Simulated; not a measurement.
Ionisation ladder of tantalum, from Ta XLV to Ta LXVI. Each ion is in the ground configuration listed by NIST, and IE = E(next ion) - E(this ion). Calculated with a radial shooting solver on a logarithmic mesh with Libxc functionals: Dirac Kohn-Sham, BLYP, spin-unpolarised, spherical densities, finite nucleus; open shells fill j = l - 1/2 first; Fermi nuclear charge, rms radius 5.3507 fm.

| species | configuration | E (hartree) | IE, Delta-SCF (eV) | -e(HOMO) (eV) | HOMO | IE, NIST (eV) | kind | error (eV) |
|---|---|---|---|---|---|---|---|---|
| Ta XLV | [Ar] 3d10 4s1 | -14310.0175 | 2324.6 | 2296.3 | 4s1/2 | 2315 | semi-emp. | +9.9 |
| Ta XLVI | [Ar] 3d10 | -14224.5890 | 3895.2 | 3832.6 | 3d5/2 | 3899 | exp. | -3.5 |
| Ta XLVII | [Ar] 3d9 | -14081.4420 | 4021.4 | 3958.1 | 3d5/2 | 4014 | theory | +7.4 |
| Ta XLVIII | [Ar] 3d8 | -13933.6573 | 4149.1 | 4085.0 | 3d5/2 | 4143 | theory | +6.1 |
| Ta XLIX | [Ar] 3d7 | -13781.1811 | 4278.2 | 4213.4 | 3d5/2 | 4278 | theory | +0.2 |
| Ta L | [Ar] 3d6 | -13623.9601 | 4408.7 | 4343.2 | 3d5/2 | 4410 | theory | -1.3 |
| Ta LI | [Ar] 3d5 | -13461.9421 | 4540.7 | 4474.5 | 3d5/2 | 4537 | theory | +3.7 |
| Ta LII | [Ar] 3d4 | -13295.0755 | 4747.0 | 4678.8 | 3d3/2 | 4745 | theory | +2.0 |
| Ta LIII | [Ar] 3d3 | -13120.6249 | 4884.5 | 4815.6 | 3d3/2 | 4877 | theory | +7.5 |
| Ta LIV | [Ar] 3d2 | -12941.1220 | 5023.4 | 4953.7 | 3d3/2 | 5024 | theory | -0.6 |
| Ta LV | [Ar] 3d1 | -12756.5166 | 5163.5 | 5093.2 | 3d3/2 | 5159 | theory | +4.5 |
| Ta LVI | [Ar] | -12566.7603 | 5546.8 | 5486.1 | 3p3/2 | 5537 | theory | +9.8 |
| Ta LVII | [Ne] 3s2 3p5 | -12362.9202 | 5668.5 | 5607.5 | 3p3/2 | 5655 | theory | +13.5 |
| Ta LVIII | [Ne] 3s2 3p4 | -12154.6080 | 5790.6 | 5729.5 | 3p3/2 | 5785 | theory | +5.6 |
| Ta LIX | [Ne] 3s2 3p3 | -11941.8066 | 5913.1 | 5851.8 | 3p3/2 | 5907 | theory | +6.1 |
| Ta LX | [Ne] 3s2 3p2 | -11724.5041 | 6385.8 | 6320.3 | 3p1/2 | 6364 | theory | +21.8 |
| Ta LXI | [Ne] 3s2 3p1 | -11489.8319 | 6516.5 | 6451.2 | 3p1/2 | 6502 | theory | +14.5 |
| Ta LXII | [Ne] 3s2 | -11250.3546 | 6795.6 | 6735.6 | 3s1/2 | 6769 | theory | +26.6 |
| Ta LXIII | [Ne] 3s1 | -11000.6198 | 6913.6 | 6855.2 | 3s1/2 | 6900 | theory | +13.6 |
| Ta LXIV | [Ne] | -10746.5505 | 15169.2 | 15004.6 | 2p3/2 | 15137 | theory | +32.2 |
| Ta LXV | [He] 2s2 2p5 | -10189.0944 | 15499.5 | 15334.0 | 2p3/2 | 15461 | theory | +38.5 |
| Ta LXVI | [He] 2s2 2p4 | -9619.4970 | 15831.6 | 15665.3 | 2p3/2 | 15820 | theory | +11.6 |

Reference values: NIST Atomic Spectra Database (exp. = measured, semi-emp. = semi-empirical, theory = theoretical value adopted there). Errors are taken from the NIST values before rounding. The ionisation energy per charge of the ion left behind rises most, in proportion, at Ta LXIV ([Ne]), from 109.74 to 237.02 eV. Spin polarisation and multiplet splitting are left out, so open shells lie too high by an amount that depends on their filling.

Beside tabulated values, note that spin-unpolarised runs miss the spin-polarisation part of the exchange energy of open shells.

Run times: 23 timed runs behind this needed 0.03 to 0.07 s of wall time each (median 0.05 s), on one thread (processor not recorded).
